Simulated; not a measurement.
A set of 12 reactions (ligand exchange), with CCSD(T)/CBS values in kJ/mol:

| reaction | ΔE |
| --- | --- |
| `NB(N)F` + NH₃ → `NB(N)N` + H–F | 65.1 |
| `C[S][AlH][O][InH2]` + HCl → `C[S][AlH][Cl]` + `[OH][InH2]` | -11.2 |
| `[SiH3][O][Mg][O][SiH3]` + CH₃SH → `C[S][Mg][O][SiH3]` + `O[SiH3]` | 45.8 |
| `[SiH3][AsH2]` + `S[S][GeH3]` → `[GeH3][S]S[AsH2]` + SiH₄ | 5.6 |
| `O[SiH2][BH][GeH3]` + `CC=N` → `C/C=[N]\[GeH3]` + `B[SiH2]O` | 13.8 |
| `[OH][SnH2][CH2][SiH3]` + HCl → `[SiH3][CH2][SnH2][Cl]` + H₂O | -78.9 |
| `[BH2][GeH2][SiH2][SiH3]` + `CBN[SiH3]` → `CBN([SiH3])[SiH3]` + `[BH2][GeH2][SiH3]` | -29.6 |
| `S[SiH2]C[SeH]` + H₂Te → `S[SiH2][TeH]` + `C[SeH]` | -62.7 |
| `[F][Zn][GaH2]` + `OB(O)O` → `OB(O)[O][Zn][F]` + `[GaH3]` | 36.9 |
| `C[O][Sn]([OH])([F])[Cl]` + HBr → `[OH][Sn]([F])([Cl])[Br]` + CH₃OH | -73.7 |
| `FB(F)[Si](Cl)(Cl)Cl` + H₂Te → `Cl[Si](Cl)(Cl)[TeH]` + `FBF` | -88.3 |
| `S[Si](S)(S)S` + H–F → `F[Si](S)(S)S` + H₂S | -73.8 |

Computed with an electronic-structure code on PBE0-D4/def2-TZVP structures; ΔE is electronic, products minus reactants. CCSD(T)/CBS is the MP2 limit (def2-TZVPP, def2-QZVPP) plus CCSD(T) − MP2 in def2-TZVPP, frozen cores. This one scheme is used for every species. Functionals use def2-TZVPP. B3LYP here is the variant with VWN-RPA as its local correlation; programs differ in this. def2 core potentials past Kr. For As, Br, Ga, Ge, In, Mg, Se, Sn, Te outer-core shells are correlated without core-valence functions, which leaves a few kJ/mol of doubt a bond. Scalar relativity is left out up to krypton. Each species was taken in one conformer, which may not be the lowest.

Give the mean, mean absolute and largest difference (level minus CCSD(T)/CBS, kJ/mol) for: r2SCAN-D4, B3LYP-D4, B2PLYP, PBE, r2SCAN, PBE0, B3LYP, HF/def2-TZVPP, CCSD/def2-TZVPP, CCSD(T)/def2-TZVPP, SCS-MP2/def2-QZVPP, HF/CBS(def2), MP2/CBS(def2), CCSD/CBS(def2). (An estimate is asked.)

The program gave:
| level | mean | mean absolute | largest |
| --- | --- | --- | --- |
| r2SCAN-D4 | 1.2 | 5.0 | 9.9 |
| B3LYP-D4 | 0.6 | 4.6 | 11.5 |
| B2PLYP | 0.1 | 4.0 | -12.6 |
| PBE | 3.4 | 9.6 | 21.5 |
| r2SCAN | 1.1 | 5.6 | 10.5 |
| PBE0 | 1.5 | 8.6 | 16.5 |
| B3LYP | 1.4 | 7.3 | -19.5 |
| HF/def2-TZVPP | -4.0 | 9.7 | -31.2 |
| CCSD/def2-TZVPP | 1.7 | 5.2 | 13.1 |
| CCSD(T)/def2-TZVPP | 1.8 | 4.8 | 11.6 |
| SCS-MP2/def2-QZVPP | -2.6 | 4.6 | -11.0 |
| HF/CBS(def2) | -4.6 | 10.6 | -34.0 |
| MP2/CBS(def2) | -3.9 | 5.6 | -18.0 |
| CCSD/CBS(def2) | -0.1 | 1.6 | -5.3 |

The largest T1 diagnostic in the set is 0.017, for `[OH][InH2]` (customary mark 0.02).

CCSD(T)/CBS is a level of theory with its own doubt, and the functionals carry their triple-zeta basis error, so these figures describe this set and don't rank the functionals.

Wall-clock times of runs on species here (2 to 15 atoms): PBE0-D4/def2-TZVPP single point (45 runs), 0.15 to 11 s each on 2 to 4 threads, plus one NVIDIA H100 GPU for 2 of the runs; B3LYP-D4/def2-TZVPP single point (45 runs), 0.25 to 17 s each on 2 to 4 threads, plus one NVIDIA H100 GPU for 2 of the runs; MP2/def2-QZVPP single point (28 runs), 4.3 to 55 s each on 2 to 4 threads, plus one NVIDIA H100 GPU for 3 of the runs; PBE0-D4/def2-TZVP vibrational analysis (37 runs), 0.8 s to 4.8 min each on 2 to 4 threads, plus one NVIDIA H100 GPU for 2 of the runs. They ran on various AMD EPYC, Arm Neoverse and Intel Xeon processors (where recorded). Some hosts and some GPUs were shared, so the times are rough. The program was a development build.
